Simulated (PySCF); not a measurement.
Removal energies of Ra⁶⁰⁺ from EOM-IP-GCCSD

Reference: closed-shell Ra⁶⁰⁺, [Ar] 3d10; one electron is removed. Calculated with PySCF 2.14, two-component X2C-1e with screened spin-orbit coupling, an even-tempered Gaussian basis (17 s from 6.5 bohr⁻², ratio 2.6; 15 p from 8.5 bohr⁻², ratio 2.6; 10 d from 8.5 bohr⁻², ratio 2.6; 5 f from 8.7 bohr⁻², ratio 2.8); frozen [Ar]; the 96 highest virtual spinors dropped; of the others 70 kept and the rest restored at second order. No Breit or QED terms. Binding energies in eV.

| level | Koopmans | second order | EOM-CCSD |
| --- | --- | --- | --- |
| 3d3/2 | 6729.6 | 6728.9 | 6728.9 |
| 3d5/2 | 6572.7 | 6572.2 | 6572.3 |

For comparison, the ionisation energy of Ra⁶⁰⁺ is 6565 ± 10 eV (theoretical estimate listed by NIST; NIST Atomic Spectra Database, ionization energies).

Run time: the PySCF run behind this needed 3.4 s on one thread of Arm Neoverse V1. The host was shared, so the time is rough. Work shared with other runs, such as the integrals, isn't counted.
